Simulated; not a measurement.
All-electron atom: Rn+ in [Xe] 4f13.5 5d10 6s2 6p5.5 (fractional occupations, a model configuration). Calculated with a radial shooting solver on a logarithmic mesh with Libxc functionals: scalar-relativistic Kohn-Sham, PBEsol, spin-polarised, spherical densities, point nucleus; open shells are filled with parallel spins first (spin-orbit coupling, left out, can overturn this in heavy ions). Some entries of the table are withheld. Estimate them.

| orbital | occ. | eigenvalue (Ry) | <r^2> (bohr^2) | r(max) (bohr) |
|---|---|---|---|---|
| 1s up | 1 | -7250.005 | 0.0003149 | 0.009118 |
| 1s down | 1 | -7250.004 | 0.0003149 | 0.009118 |
| 2s up | 1 | -1321.562 | 0.004749 | 0.05340 |
| 2s down | 1 | -1321.559 | 0.004749 | 0.05340 |
| 2p up | 3 | -1120.498 | 0.004120 | 0.04491 |
| 2p down | 3 | -1120.496 | 0.004120 | 0.04491 |
| 3s up | 1 | -325.4397 | 0.03047 | 0.1507 |
| 3s down | 1 | -325.4035 | 0.03046 | 0.1507 |
| 3p up | 3 | -268.6169 | 0.03198 | 0.1520 |
| 3p down | 3 | -268.5793 | 0.03197 | 0.1519 |
| 3d up | 5 | -214.2779 | 0.02652 | 0.1239 |
| 3d down | 5 | -214.2485 | 0.02652 | 0.1239 |
| 4s up | 1 | -78.74100 | 0.1431 | 0.3372 |
| 4s down | 1 | -78.68493 | 0.1431 | 0.3372 |
| 4p up | 3 | -60.10846 | 0.1649 | 0.3574 |
| 4p down | 3 | -60.05531 | 0.1649 | 0.3575 |
| 4d up | 5 | -39.69588 | 0.1822 | 0.3617 |
| 4d down | 5 | -39.64413 | 0.1822 | 0.3617 |
| 4f up | 7 | -17.47412 | 0.1932 | 0.3195 |
| 4f down | 6.5 | -17.41924 | 0.1934 | 0.3196 |
| 5s up | 1 | -15.94577 | 0.6522 | 0.7162 |
| 5s down | 1 | -15.92679 | 0.6527 | 0.7164 |
| 5p up | 3 | -10.44433 | (1) | 0.7958 |
| 5p down | 3 | -10.43030 | (2) | 0.7961 |
| 5d up | 5 | -4.35791 | 1.280 | 0.9247 |
| 5d down | 5 | -4.34642 | 1.279 | 0.9251 |
| 6s up | 1 | -2.36986 | 3.656 | (3) |
| 6s down | 1 | -2.34704 | 3.653 | (4) |
| 6p up | 3 | -1.23765 | 5.934 | 1.984 |
| 6p down | 2.5 | -1.21343 | 5.966 | 1.984 |

Answer. 
(1) 5p up <r^2> (bohr^2): 0.8372
(2) 5p down <r^2> (bohr^2): 0.8377
(3) 6s up r(max) (bohr): 1.617
(4) 6s down r(max) (bohr): 1.615

Run time: the run behind this took 0.34 s on one thread (processor not recorded).
